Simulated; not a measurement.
Consider the formal exchange of groups at a B–In bond: `C[BH][InH2]` + `O[SiH2]S` → `CB[SiH](O)S` + `[InH3]`.

Program: an electronic-structure code. Geometries: PBE0-D4/def2-TZVP. ΔE: electronic, gas phase. CCSD(T)/CBS is the MP2 limit (def2-TZVPP, def2-QZVPP) plus CCSD(T) − MP2 in def2-TZVPP, frozen cores. Functionals use def2-TZVPP. B3LYP here is the variant with VWN-RPA as its local correlation; programs differ in this. Elements past krypton have def2 core potentials. For In outer-core shells are correlated without core-valence functions, which leaves a few kJ/mol of doubt a bond. Each species was taken in one conformer, which may not be the lowest. Close contacts that the SMILES don't draw, and that count in the energies: S···B 2.13 Å in `CB[SiH](O)S`.

`C[BH][InH2]`:

Z-matrix (Å, degrees):
```
C
B 1 1.555
H 1 1.105 2 103.3
H 1 1.094 2 113.5 3 -113.0
H 1 1.090 2 117.5 3 117.1
In 2 2.248 1 126.0 3 -99.5
H 2 1.203 1 116.7 3 76.8
H 6 1.736 2 123.3 1 -94.7
H 6 1.736 2 123.8 1 86.2
```

`O[SiH2]S`:

```xyz
7

O     0.344   -1.410   -0.390
Si   -0.283    0.106   -0.448
S     0.424    1.378    1.112
H     1.298   -1.488   -0.328
H     0.108    0.840   -1.678
H    -1.745   -0.093   -0.368
H    -0.148    0.667    2.099
```

`CB[SiH](O)S`:

Z-matrix (Å, degrees):
```
C
B 1 1.588
H 1 1.094 2 111.7
H 1 1.095 2 108.8 3 -118.0
H 1 1.095 2 114.9 3 122.4
Si 2 1.949 1 121.1 3 -148.0
S 2 2.135 1 108.7 3 -73.4
H 2 1.199 1 120.7 3 49.9
O 6 1.641 2 126.4 1 2.1
H 6 1.480 2 127.9 1 -174.6
H 7 1.343 2 99.3 1 155.0
H 9 0.959 6 116.4 2 -9.4
```

`[InH3]`:

Cartesian coordinates in Å:
```
In 0.000 0.000 0.000
H -1.383 0.417 -0.941
H 0.457 -1.653 0.175
H 0.926 1.236 0.766
```

```json
{"level": "PBE-D4", "ΔE (kJ/mol)": "-9.3", "difference from CCSD(T)/CBS": "-29.4"}
{"level": "r2SCAN-D4", "ΔE (kJ/mol)": "3.3", "difference from CCSD(T)/CBS": "-16.8"}
{"level": "PBE0-D4", "ΔE (kJ/mol)": "-0.3", "difference from CCSD(T)/CBS": "-20.4"}
{"level": "ωB97X-V", "ΔE (kJ/mol)": "15.1", "difference from CCSD(T)/CBS": "-5.0"}
{"level": "ωB97M-V", "ΔE (kJ/mol)": "11.3", "difference from CCSD(T)/CBS": "-8.8"}
{"level": "B2PLYP", "ΔE (kJ/mol)": "21.9", "difference from CCSD(T)/CBS": "1.8"}
{"level": "r2SCAN", "ΔE (kJ/mol)": "5.0", "difference from CCSD(T)/CBS": "-15.1"}
{"level": "B3LYP", "ΔE (kJ/mol)": "25.2", "difference from CCSD(T)/CBS": "5.1"}
{"level": "HF/def2-TZVPP", "ΔE (kJ/mol)": "65.1", "difference from CCSD(T)/CBS": "45.0"}
{"level": "SCS-MP2/def2-TZVPP", "ΔE (kJ/mol)": "23.3", "difference from CCSD(T)/CBS": "3.2"}
{"level": "CCSD/def2-TZVPP", "ΔE (kJ/mol)": "26.4", "difference from CCSD(T)/CBS": "6.3"}
{"level": "CCSD(T)/def2-TZVPP", "ΔE (kJ/mol)": "16.8", "difference from CCSD(T)/CBS": "-3.3"}
{"level": "HF/def2-QZVPP", "ΔE (kJ/mol)": "66.4", "difference from CCSD(T)/CBS": "46.3"}
{"level": "MP2/def2-QZVPP", "ΔE (kJ/mol)": "16.2", "difference from CCSD(T)/CBS": "-3.9"}
{"level": "HF/CBS(def2)", "ΔE (kJ/mol)": "66.5", "difference from CCSD(T)/CBS": "46.4"}
{"level": "CCSD/CBS(def2)", "ΔE (kJ/mol)": "29.7", "difference from CCSD(T)/CBS": "9.6"}
{"level": "CCSD(T)/CBS", "ΔE (kJ/mol)": "20.1", "difference from CCSD(T)/CBS": "0"}
```

Largest T1 diagnostic among the species: 0.014.

The D4 term adds −10.3 kJ/mol with B3LYP and −5.6 kJ/mol with PBE0; it sums over pairs of atoms, weighted by their polarisabilities, and B3LYP, whose exchange is more repulsive, gets the larger term. In def2-TZVPP, CCSD(T) changes the Hartree–Fock value by −48.3 kJ/mol (the triples alone add −9.6 kJ/mol) and MP2 changes it by −51.2 kJ/mol. From PBE to PBE0 (25 % exact exchange), in def2-TZVPP and without D4, ΔE moves by +8.2 kJ/mol.

CCSD(T)/CBS has its own doubt, a few kJ/mol and more with outer-core shells, so smaller differences from it don't rank the levels.

Wall times of runs on species here (4 to 12 atoms): PBE-D4/def2-TZVPP single point (4 runs), 1.2 to 3.9 s each on 2 to 4 threads; r2SCAN-D4/def2-TZVPP single point (4 runs), 2.6 to 7.5 s each on 2 to 4 threads; B97M-V/def2-TZVPP single point (3 runs), 3.6 to 12 s each on 2 threads; MP2/def2-QZVPP single point (3 runs), 14 to 30 s each on 2 to 4 threads; PBE0-D4/def2-TZVP relaxation (4 runs), 6.5 to 64 s each on 2 to 4 threads; PBE0-D4/def2-TZVP vibrational analysis (3 runs), 30 s to 1.9 min each on 2 threads. They ran on various AMD EPYC and Arm Neoverse processors (where recorded). Some hosts were shared, and the program was a development build.
